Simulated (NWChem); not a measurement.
**An input for the pair CH3KS···SiH4S**

The species is CH7KS2Si (12 atoms), meant as a singlet with charge 0. The two molecules were placed rigidly side by side, at 0.9 times the sum of the van der Waals radii of their closest atoms; the pair isn't optimised.

```jsonl
{"atom": "C", "x (Å)": "-0.4758", "y (Å)": "0.4400", "z (Å)": "-0.3687"}
{"atom": "S", "x (Å)": "-0.1091", "y (Å)": "-1.2388", "z (Å)": "0.2274"}
{"atom": "K", "x (Å)": "2.2860", "y (Å)": "-1.5952", "z (Å)": "1.6507"}
{"atom": "H", "x (Å)": "-1.4291", "y (Å)": "0.4365", "z (Å)": "-0.9023"}
{"atom": "H", "x (Å)": "0.2885", "y (Å)": "0.8027", "z (Å)": "-1.0608"}
{"atom": "H", "x (Å)": "-0.5604", "y (Å)": "1.1550", "z (Å)": "0.4536"}
{"atom": "Si", "x (Å)": "-2.7674", "y (Å)": "-3.4733", "z (Å)": "-0.6923"}
{"atom": "S", "x (Å)": "-2.0423", "y (Å)": "-4.9938", "z (Å)": "-2.0076"}
{"atom": "H", "x (Å)": "-1.8672", "y (Å)": "-3.2831", "z (Å)": "0.4733"}
{"atom": "H", "x (Å)": "-4.0891", "y (Å)": "-3.9646", "z (Å)": "-0.2359"}
{"atom": "H", "x (Å)": "-2.9239", "y (Å)": "-2.1734", "z (Å)": "-1.3928"}
{"atom": "H", "x (Å)": "-0.8906", "y (Å)": "-4.3600", "z (Å)": "-2.2860"}
```

Settings wanted:

```
task                      : energy
method                    : DFT
functional                : PBE0
dispersion                : D3(0)
basis set                 : def2-SVP
reference                 : RKS
integration grid          : fine
SCF convergence threshold : 1e-08
iteration cap             : 100
module                    : dft
```

Task: Write the NWChem 7.3.0 input and the command.

Result: One that was run (others would do as well):

ch7ks2si.nw:
```
start ch7ks2si
title "CH7KS2Si energy"
memory total 2200 mb

geometry units angstroms noautosym nocenter noautoz
C    -0.475820    0.439970   -0.368680
S    -0.109120   -1.238830    0.227420
K     2.285980   -1.595230    1.650720
H    -1.429120    0.436470   -0.902280
H     0.288480    0.802670   -1.060780
H    -0.560420    1.154970    0.453620
Si   -2.767380   -3.473310   -0.692290
S    -2.042300   -4.993760   -2.007610
H    -1.867200   -3.283130    0.473330
H    -4.089110   -3.964650   -0.235860
H    -2.923860   -2.173380   -1.392800
H    -0.890630   -4.360030   -2.286010
end

basis spherical bse
* library def2-SVP
end

dft
xc pbe0
mult 1
disp vdw 3
grid fine
convergence energy 1e-08
iterations 100
mulliken
print low
end

task dft
```

```bash
$ nwchem ch7ks2si.nw > ch7ks2si.out
```

Calculated total energy: -1727.08359 Eh.

The NWChem run behind this (12 atoms in its input) took 19 s of wall time on one thread of AMD EPYC 9R45 (Zen 5). The host was shared with other jobs, which can slow a run.
